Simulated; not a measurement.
Reactions of F$_{3}$H$_{3}$O$_{3}$Si$_{2}$ (`O[SiH](O)O[Si](F)(F)F`).

Calculated with an electronic-structure code (gas phase, PBE0-D4/def2-TZVP geometries, no zero-point term in ΔE). CCSD(T)/CBS is the MP2 limit (def2-TZVPP, def2-QZVPP) plus CCSD(T) − MP2 in def2-TZVPP, frozen cores. This one scheme is used for every species, atoms too. Functionals use def2-TZVPP. B3LYP here is the variant with VWN-RPA as its local correlation; programs differ in this. Open shells (•) are unrestricted, without spin–orbit coupling. Spin–orbit coupling would lower the free atoms: a little for F, O, Si. One conformer a species, not always the lowest.

```tsv
reaction	B3LYP-D4 (kJ/mol)	r2SCAN-D4 (kJ/mol)	CCSD(T)/CBS(def2) (kJ/mol)
`O[SiH](O)O[Si](F)(F)F` + H–F → silicon tetrafluoride + `O[SiH](O)O`	-8	-16	-10
`O[SiH](O)O[Si](F)(F)F` + `O[SiH2]S` → `O[SiH2]S[SiH](O)O` + `O[Si](F)(F)F`	64	56	61
`O[SiH](O)O[Si](F)(F)F` + H₂O → `O[SiH](O)O[Si](O)(F)F` + H–F	31	32	32
`O[SiH](O)O[Si](F)(F)F` + CH₄ → `C[Si](F)(F)F` + `O[SiH](O)O`	125	121	122
`O[SiH](O)O[Si](F)(F)F` → 3 F• + 3 H• + 3 O• + 2 Si•	4872	4932	4971
`O[SiH](O)O[Si](F)(F)F` → `O[Si](F)(F)F` + `O[Si]O`	265	281	272
`O[SiH](O)O[Si](F)(F)F` + `O[SiH](F)S` → `O[SiH](O)S[SiH](O)F` + `O[Si](F)(F)F`	60	53	58
`O[SiH](O)O[Si](F)(F)F` + NH₃ → `N[Si](F)(F)F` + `O[SiH](O)O`	62	59	61
`O[SiH](O)O[Si](F)(F)F` + H₂S → `F[Si](F)(F)S` + `O[SiH](O)O`	82	74	80
`O[SiH](O)O[Si](F)(F)F` + H₂ → `O[SiH](O)O[SiH](F)F` + H–F	130	138	129
```

Largest T1 diagnostic: 0.015, for `O[Si]O`.

Wall times of runs on species here (2 to 12 atoms): PBE0-D4/def2-TZVPP single point (20 runs), 0.05 to 6 s each on 2 to 4 threads, plus one NVIDIA H100 GPU for 5 of the runs; PBE0-D4/def2-TZVP vibrational analysis (17 runs), 0.15 s to 2.8 min each on 2 to 4 threads, plus one NVIDIA H100 GPU for 2 of the runs. They ran on various AMD EPYC and Arm Neoverse processors (where recorded). Some hosts and some GPUs were shared, so the times are rough. The program was a development build.
